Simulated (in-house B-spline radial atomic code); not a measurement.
# RPA and G0W0 on wB97X: Cn⁵⁺

Configuration [Rn] 5f14 6d5 7s2, highest spin, mean-field start wB97X. Computed with an all-electron radial atomic-structure program (B-spline basis): all electrons, scalar-relativistic (spin-free one-electron X2C), finite nucleus, each spin shell either full or empty, empty states to l = 9 with an (l + 1/2)⁻⁴ tail; G0W0 by contour deformation at full frequency.

The configuration is carried over from the isoelectronic series.

Without the two-electron picture change, the correlation of inner shells comes somewhat too large for so heavy an element.

Command:
```bash
python run_gw.py task.json out
```
Settings (radii: box in bohr, nucleus in fm):
```
Z                        112
electrons                107
configuration            [Rn] 5f14 6d5 7s2
hamiltonian              x2c
method                   wb97x
lmax                     9
rms_radius               6.07159
spin_polarised           True
box_radius               10.43
intervals                66
ion_configuration        [Rn] 5f14 6d5 7s1
```

Time taken, with all properties: 29 s on 1 thread of Intel(R) Xeon(R) Platinum 8375C CPU @ 2.90GHz, with other jobs on the host.

Energies (hartree):

| term | value |
| --- | --- |
| mean-field total | -47022.12995 |
| Hartree-Fock functional on these orbitals | -47003.60156 |
| direct second order | -11.687 |
| second-order exchange | 2.8203 |
| SOSEX correction | 2.6874 |

Q: What is the RPA correlation energy, and what remains with SOSEX?

A: RPA gives -10.418 hartree (-2.65 eV per electron); RPA + SOSEX gives -7.7307, and the second-order doubles -8.8668 hartree (no singles). SOSEX takes back 26 % of the RPA value.

Quasi-particle levels (eV):

```
  level  occupied  mean field  Σx - vxc     Σc  QP weight    G0W0
7s down       yes      -65.03      1.64      ?          ?       ?
  7s up       yes      -67.26     -0.72  -1.57      0.949  -69.55
6d down        no      -62.27      4.83  -3.61      0.805  -61.05
```

G0W0 = mean field + (Σx - vxc) + Σc, with Σc (partial-wave tail included) taken at the quasi-particle energy. Only the outer levels were computed. Levels of low weight are left out.

Q: Where does G0W0 put 7s down?

A: At -66.22 eV, with Σc = -2.83 eV and a quasi-particle weight of 0.934.

Q: What does it cost to remove one electron (to [Rn] 5f14 6d5 7s1) by differences of total energies, each species on its own start (correlation terms add to the Hartree-Fock functional)?

A: wB97X 66.51 eV, Hartree-Fock functional 63.18 eV, + RPA 65.93 eV, + RPA + SOSEX 65.33 eV, + second order 66.58 eV.
